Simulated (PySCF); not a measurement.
**Two-component Hartree-Fock for Db⁸⁸⁺ (dubnium, charge +88)**

Start: [Ne] 3s2 3p5; 3p1/2 filled at m_j = -1/2, +1/2; 3p3/2 filled at m_j = -1/2, +1/2, +3/2. Calculated with PySCF 2.14 in an uncontracted even-tempered set (17 s from 40 bohr⁻², ratio 2.4; 15 p from 52 bohr⁻², ratio 2.4; 4 d from 180 bohr⁻², ratio 2.6; 4 f from 270 bohr⁻², ratio 2.6): generalised Hartree-Fock with the X2C-1e Hamiltonian and a Gaussian nucleus; one run each with spin-orbit coupling (SO) switched off, then screened by Boettger's factors.

```csv
spinor shell,electrons,"ε, spin-free (eV)","ε, screened SO (eV)",weight of nominal j (screened SO),"rms radius, screened SO (bohr)"
1s1/2,2,-170663.4,-170469.6,1.000,0.0122
2s1/2,2,-40598.5,-40535.6,1.000,0.0495
2p1/2,2,-33766.6,-39606.7,1.000,0.0408
2p3/2,4,-33766.6,-31926.7,1.000,0.0518
3s1/2,2,-15965.3,-15945.7,1.000,0.122
3p1/2,2,-14022.2,-15580.8,1.000,0.114
3p3/2,3,-14022.2,-13507.4,1.000,0.133
```

```
   quantity     spin-free   screened SO
E (hartree)  -28700.64753  -28930.36994
        M_J           3/2           3/2
       ⟨J²⟩         3.750         3.750
       ⟨L²⟩         2.000         2.249
       ⟨S²⟩         0.750         1.000
```

Each row is a mean over spinors that exchange with the open shell spreads, by up to 43.461 eV (3s1/2).

Breit and QED terms are absent; they matter most for the inner s and p1/2 levels.

Densities and radii are taken from the X2C orbitals without a picture-change correction, which distorts them close to the nucleus.

Without spin-orbit coupling the j labels of p, d and f shells carry no meaning; the spin-free column gives the mean over the occupied spinors of each nl shell.

Cost: two timed runs behind this took 3.5 s of wall time each, on one thread of Intel Xeon Platinum 8488C. The hosts were shared with other jobs, which can slow a run. Work shared with other runs, such as the integrals, isn't counted.
